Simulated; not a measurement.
CH6BNSi (`[SiH3]C1BN1`). The species carries charge 0 and has multiplicity 1.

Cartesian coordinates in Å:
```
Si -0.8518 0.9820 -0.6179
C 0.5596 -0.1956 -0.3125
B 1.0724 -0.5132 1.1393
N 0.3290 -1.4209 0.4943
H -1.8563 0.4309 -1.5738
H -1.5549 1.2599 0.6653
H -0.3342 2.2580 -1.1831
H 1.2583 -0.3257 -1.1428
H 1.6463 -0.2563 2.1404
H -0.2683 -2.2190 0.3909
```

Task: List the harmonic frequencies (cm⁻¹, unscaled) at PBE0-D4/def2-TZVP. (Best estimate.)

Result: the program gave: 112, 178, 237, 271, 572, 641, 717, 772, 820, 900, 926, 942, 952, 970, 1000, 1124, 1279, 1505, 2194, 2210, 2218, 2757, 3065, 3692.

Task: Is this a minimum?

Result: Yes, all 24 modes are real.

Task: Give the ideal-gas thermochemistry at 298.15 K and 1 bar (rigid rotor, harmonic oscillator; point group C1, symmetry number 1).

Result: Zero-point energy 179.8 kJ/mol; H(298) − E = 198.0 kJ/mol; entropy 313.7 J/(mol·K), of which translation 162.0, rotation 104.0, vibration 47.7; G(298) − E = 104.5 kJ/mol.

Task: Rotational constants (cm⁻¹)?

Result: 0.5539, 0.1206, 0.1143.

Wall-clock times of runs on this molecule (10 atoms): PBE0-D4/def2-TZVP relaxation, 36 s; PBE0-D4/def2-TZVP vibrational analysis, 2.4 min. They ran on 2 threads of Arm Neoverse V2. The hosts were shared, so the times are rough. The program was a development build.
